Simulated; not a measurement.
Cost and result for the atomization energy of `CC(C)(C)C[Si](F)(F)F` (20 atoms, 19 bonds).

Z-matrix (Å, degrees):
```
C
C 1 1.526
H 1 1.092 2 112.0
H 1 1.094 2 111.2 3 120.6
H 1 1.093 2 110.2 3 -119.9
C 2 1.526 1 109.7 3 58.3
C 2 1.528 1 109.0 3 177.6
C 2 1.541 1 110.6 3 -64.0
H 6 1.093 2 110.2 1 61.7
H 6 1.093 2 111.2 1 -178.8
H 6 1.092 2 112.0 1 -58.2
H 7 1.093 2 110.7 1 -59.8
H 7 1.093 2 111.1 1 -179.7
H 7 1.093 2 111.1 1 60.1
Si 8 1.838 2 120.4 1 61.2
H 8 1.098 2 109.5 1 -176.3
H 8 1.098 2 109.5 1 -61.4
F 15 1.581 8 113.7 2 -60.6
F 15 1.581 8 113.7 2 61.5
F 15 1.581 8 109.4 2 -179.6
```

Total charge 0; spin multiplicity 1. Geometry: relaxed with PBE0-D4/def2-TZVP. It is one conformer, not always the lowest. Program: an electronic-structure code. All runs use 4 threads of an AMD EPYC 7R13 on a shared host and a share of an NVIDIA H100 80 GB. Times are those of one run each, without the atoms' runs, and a repeat can differ threefold. Electronic energies, without spin–orbit coupling; frozen cores. CCSD(T)/CBS adds CCSD(T) − MP2 in def2-TZVPP to the MP2 limit, and its time is that of the two runs behind it. T1 = 0.010. B3LYP takes the VWN-RPA correlation (the form of Gaussian; ORCA's B3LYP/G).

CCSD(T)/CBS is a level of theory with its own doubt, some kJ/mol a heavy atom from the limit and from the frozen cores, so smaller differences don't rank the functionals.

| level | functions | wall time | atomization (kJ/mol) | difference from CCSD(T)/CBS | per bond |
| --- | --- | --- | --- | --- | --- |
| PBE0-D4/def2-TZVPP | 444 | 2.7 s | 8353.6 | -7.9 | -0.4 |
| BLYP-D4/def2-TZVPP | 444 | 2.7 s | 8285.5 | -76.0 | -4.0 |
| CCSD(T)/def2-SVP | 185 | 2.7 s | 7943.1 | -418.4 | -22.0 |
| CAM-B3LYP-D4/def2-TZVPP | 444 | 2.9 s | 8379.5 | 18.0 | 0.9 |
| BHLYP-D4/def2-TZVPP | 444 | 3.4 s | 8123.1 | -238.4 | -12.5 |
| PBE-QIDH/def2-TZVPP | 444 | 3.5 s | 8322.1 | -39.4 | -2.1 |
| ωB97X-V/def2-TZVPP | 444 | 4.2 s | 8352.6 | -8.9 | -0.5 |
| r2SCANh-D4/def2-TZVPP | 444 | 4.3 s | 8321.2 | -40.3 | -2.1 |
| B3LYP-D4/def2-TZVPP (with forces) | 444 | 4.4 s | 8317.3 | -44.2 | -2.3 |
| ωB97M-V/def2-TZVPP (with forces) | 444 | 6 s | 8362.4 | 0.9 | 0.0 |
| MP2/def2-QZVPP | 856 | 9 s | 8444.8 | 83.3 | 4.4 |
| CCSD(T)/def2-TZVPP | 444 | 31 s | 8170.3 | -191.2 | -10.1 |
| CCSD(T)/CBS(def2) | – | 40 s | 8361.5 | 0.0 | 0.0 |

Leaving LDA and LC-ωPBE aside and taking each functional with its dispersion term where it has one, the values, not all of them listed here, spread over 343.3 kJ/mol, from BHLYP-D4 to PBE-D4. LDA lies +1055.6 kJ/mol from PBE without D4, its usual overbinding. At CCSD(T), def2-SVP lies −418.3 kJ/mol from the extrapolated value and def2-TZVPP −191.1 kJ/mol: correlation converges slowly with the basis, and small sets miss more of it in the bonded molecule than in its fragments. From r2SCAN to r2SCAN0 (25 % exact exchange), in def2-TZVPP and without D4, the atomization energy moves by −102.4 kJ/mol: exact exchange takes away binding that semilocal exchange gives to molecules.
